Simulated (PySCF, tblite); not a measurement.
Isomers of C6H11NOSi2. All values are computed: GFN2-xTB (tblite) harmonic vibrations without scaling, gas phase. Against measured fundamentals such values can be off by several per cent, at times by over 20. Modes of hydrogen on silicon can be 10 to 20 % off. One conformer each.

Electronic energies: PBE0/pcSseg-1 single points on the GFN2-xTB geometries (PySCF, gas phase).

| SMILES | electronic energy, lowest = 0 (kJ/mol) |
| --- | --- |
| C#CC#C[Si@@H](OCC)[SiH2]N | 434.3 |
| [SiH3]O[SiH2]Nc1ccccc1 | 0.0 |
| N#C[Si@@H]1C[C@@H](C[SiH3])C=CO1 | 228.0 |

How do GFN2-xTB zero-point energies change the relative energies?

```
                          SMILES  ZPE (kJ/mol)  of it from modes above 1550 cm⁻¹  electronic (kJ/mol)  with ZPE, lowest = 0 (kJ/mol)  lowest mode (cm⁻¹)  rings
          [SiH3]O[SiH2]Nc1ccccc1         391.1                             199.5                  0.0                            0.0                   6      1
N#C[Si@@H]1C[C@@H](C[SiH3])C=CO1         395.3                             203.9                228.0                          232.1                  39      1
       C#CC#C[Si@@H](OCC)[SiH2]N         387.6                             216.6                434.3                          430.8                  16      0
```

The zero-point energies span 7.7 kJ/mol, from `C#CC#C[Si@@H](OCC)[SiH2]N` to `N#C[Si@@H]1C[C@@H](C[SiH3])C=CO1`. The order is unchanged.

And how do the electronic energies of GFN2-xTB itself compare?

`[SiH3]O[SiH2]Nc1ccccc1` 0.0; `N#C[Si@@H]1C[C@@H](C[SiH3])C=CO1` 429.8; `C#CC#C[Si@@H](OCC)[SiH2]N` 578.9 kJ/mol, lowest = 0. Against the energies above, taken from the same isomer `[SiH3]O[SiH2]Nc1ccccc1`, the largest difference is 201.8 kJ/mol.

Wall-clock times with 21 atoms in the input: PBE0/pcSseg-1 NMR shielding in PySCF (3 runs), 76 s to 2.2 min each. They ran on one thread of Arm Neoverse N1 or Arm Neoverse V1. Each time covers all that its run computed. The hosts were shared, so the times are rough.
